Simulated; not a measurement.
C2H3AlFNO (`[CH3][Al]([F])[N]=C=O`) at its PBE0-D4/def2-TZVP geometry, where that method's forces vanish. Charge 0, multiplicity 1.

| atom | x (Å) | y (Å) | z (Å) |
| --- | --- | --- | --- |
| C1 | 0.292 | 1.681 | 0.101 |
| Al2 | 0.733 | -0.193 | 0.057 |
| F3 | 2.287 | -0.721 | 0.174 |
| N4 | -0.495 | -1.447 | -0.109 |
| C5 | -1.296 | -2.326 | -0.220 |
| O6 | -2.084 | -3.178 | -0.328 |
| H7 | -0.222 | 1.978 | -0.818 |
| H8 | -0.392 | 1.897 | 0.927 |
| H9 | 1.177 | 2.309 | 0.216 |

(1) For each bond, give half the difference of the two atoms' forces along it (eV/Å; positive pushes the atoms apart) under PBE-D4, r2SCAN-D4, B3LYP-D4, ωB97M-V in def2-TZVPP. (Estimate.)

## Answers

(1) Computed: 
| bond | length (Å) | PBE-D4 | r2SCAN-D4 | B3LYP-D4 | ωB97M-V |
| --- | --- | --- | --- | --- | --- |
| C1–Al2 | 1.926 | -0.14 | -0.04 | 0.03 | -0.05 |
| C1–H7 | 1.094 | 0.11 | 0.00 | -0.04 | -0.05 |
| C1–H8 | 1.094 | 0.11 | 0.00 | -0.04 | -0.05 |
| C1–H9 | 1.091 | 0.11 | -0.01 | -0.05 | -0.05 |
| Al2–F3 | 1.645 | 0.41 | 0.05 | 0.12 | 0.11 |
| Al2–N4 | 1.763 | -0.50 | -0.20 | -0.07 | 0.01 |
| N4–C5 | 1.195 | 0.36 | 0.14 | -0.05 | 0.00 |
| C5–O6 | 1.165 | 0.83 | 0.29 | 0.26 | 0.06 |

B3LYP here is the variant with VWN-RPA as its local correlation; programs differ in this.

Wall times of runs on this molecule (9 atoms): PBE-D4/def2-TZVPP single point, 1.1 s; PBE0-D4/def2-TZVPP single point, 1.5 s; B3LYP-D4/def2-TZVPP single point, 2.2 s; B97M-V/def2-TZVPP single point, 2.9 s; PBE0-D4/def2-TZVP relaxation, 17 s; PBE0-D4/def2-TZVP vibrational analysis, 68 s. They ran on 4 threads of Intel Xeon Platinum 8581C. The hosts were shared, and the program was a development build.
